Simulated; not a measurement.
Results of a calculation; reference values are marked as such.
Cf73+, 25 electrons, occupied as [Ar] 3d7. Level of theory: scalar-relativistic Kohn-Sham, PBEsol, spin-polarised, spherical densities, finite nucleus; open shells are filled with parallel spins first (spin-orbit coupling, left out, can overturn this in heavy ions); Fermi nuclear charge, rms radius 5.84 fm (estimated from 0.836 A^(1/3) + 0.57 fm) (a radial shooting solver on a logarithmic mesh with Libxc functionals).

Normalised radial functions P(r) = r R(r), r in bohr:

| r | 3p up |
|---|---|
| 0.0007903 | 0.0195 |
| 0.000973 | 0.0270 |
| 0.001208 | 0.0379 |
| 0.001499 | 0.0532 |
| 0.00186 | 0.0745 |
| 0.002309 | 0.1042 |
| 0.002865 | 0.1452 |
| 0.003528 | 0.1991 |
| 0.004378 | 0.2746 |
| 0.005434 | 0.3758 |
| 0.006744 | 0.5087 |
| 0.00837 | 0.6788 |
| 0.01039 | 0.8883 |
| 0.01279 | 1.1237 |
| 0.01587 | 1.3874 |
| 0.0197 | 1.6367 |
| 0.02445 | 1.8129 |
| 0.03035 | 1.8310 |
| 0.03766 | 1.5919 |
| 0.04637 | 1.0419 |
| 0.05755 | 0.1262 |
| 0.07142 | -1.0264 |
| 0.08864 | -2.1482 |
| 0.11 | -2.8841 |
| 0.1355 | -2.9737 |
| 0.1681 | -2.4249 |
| 0.2086 | -1.5328 |
| 0.259 | -0.7235 |
| 0.3214 | -0.2411 |
| 0.3989 | -0.0526 |

3p up: eigenvalue -10305.9 eV, 1 radial node at r = 0.0590 bohr, <r> = 0.134 bohr, 90 % of the charge inside 0.200 bohr.

Run time: the calculation behind this took 0.13 s on one thread (processor not recorded).
